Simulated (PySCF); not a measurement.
silyloxysilylformaldehyde (CH6O2Si2), SMILES [SiH3]O[SiH2]C=O. Heavy atoms are numbered as in [O:1]=[CH:2][SiH2:3][O:4][SiH3:5]. Hydrogens are named by the atom that carries them.

Geometry: B3LYP-D3(BJ)/def2-SVP. Other conformers were not sampled.

Level of theory: PBE/def2-TZVP (PySCF).

ESP charges are fitted to the potential on shells at 1.4 to 2.0 van der Waals radii. Atomic charges (e), one atom of each kind:

```json
[
 {"atom": "O1", "IAO": "-0.34", "Löwdin": "0.14", "ESP fit": "-0.38", "Mulliken": "-0.21", "meta-Löwdin": "-0.33"},
 {"atom": "C2 (CH)", "IAO": "-0.01", "Löwdin": "-0.40", "ESP fit": "0.34", "Mulliken": "0.01", "meta-Löwdin": "0.05"},
 {"atom": "Si3 (SiH2)", "IAO": "0.91", "Löwdin": "0.19", "ESP fit": "0.30", "Mulliken": "0.31", "meta-Löwdin": "0.78"},
 {"atom": "O4", "IAO": "-0.85", "Löwdin": "0.00", "ESP fit": "-0.31", "Mulliken": "-0.32", "meta-Löwdin": "-0.80"},
 {"atom": "Si5 (SiH3)", "IAO": "0.82", "Löwdin": "0.14", "ESP fit": "0.34", "Mulliken": "0.24", "meta-Löwdin": "0.70"},
 {"atom": "H on C2", "IAO": "0.10", "Löwdin": "0.10", "ESP fit": "0.00", "Mulliken": "0.08", "meta-Löwdin": "0.07"},
 {"atom": "H on Si3", "IAO": "-0.12", "Löwdin": "-0.02", "ESP fit": "-0.05", "Mulliken": "-0.02", "meta-Löwdin": "-0.09"},
 {"atom": "H on Si5", "IAO": "-0.12", "Löwdin": "-0.04", "ESP fit": "-0.06", "Mulliken": "-0.02", "meta-Löwdin": "-0.09"}
]
```

Computed Mayer and Wiberg (Löwdin basis) orders of the bonds:
```csv
bond,Mayer,Wiberg
O1–C2,2.05,2.81
C2–Si3,0.93,1.10
Si3–O4,1.17,1.60
O4–Si5,1.16,1.60
```
